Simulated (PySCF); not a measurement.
# Finite-field polarisability of Pd²⁺ (palladium, charge +2)

[Kr] 4d8, high-spin 3F determinant. Calculation: PySCF 2.14, in aug-cc-pwCVDZ-PP with ECP28MDF; scalar relativity through the core potential. Frozen: 4s2 4p6. Energy changes in a uniform field (μhartree):

```csv
axis,F (au),HF,MP2,CCSD,CCSD(T)
x,0.0059,-100.852,-104.011,-103.616,-104.418
x,0.0118,-403.457,-416.104,-414.522,-417.731
y,0.0059,-100.852,-104.011,-103.616,-104.418
y,0.0118,-403.457,-416.104,-414.522,-417.731
z,0.0059,-100.852,-104.011,-103.616,-104.418
z,0.0118,-403.457,-416.104,-414.522,-417.731
```

Problem. Derive α along x at CCSD(T) from the two fields.

Solution. With ΔE = −αF²/2 − γF⁴/24, α = −(16 ΔE(F) − ΔE(2F))/(6F²) = 5.999 bohr³.

Problem. And the mean polarisability at each level?

Solution. HF 5.794, MP2 5.976, CCSD 5.953, CCSD(T) 5.999 bohr³.

A double-zeta set is small for polarisabilities.
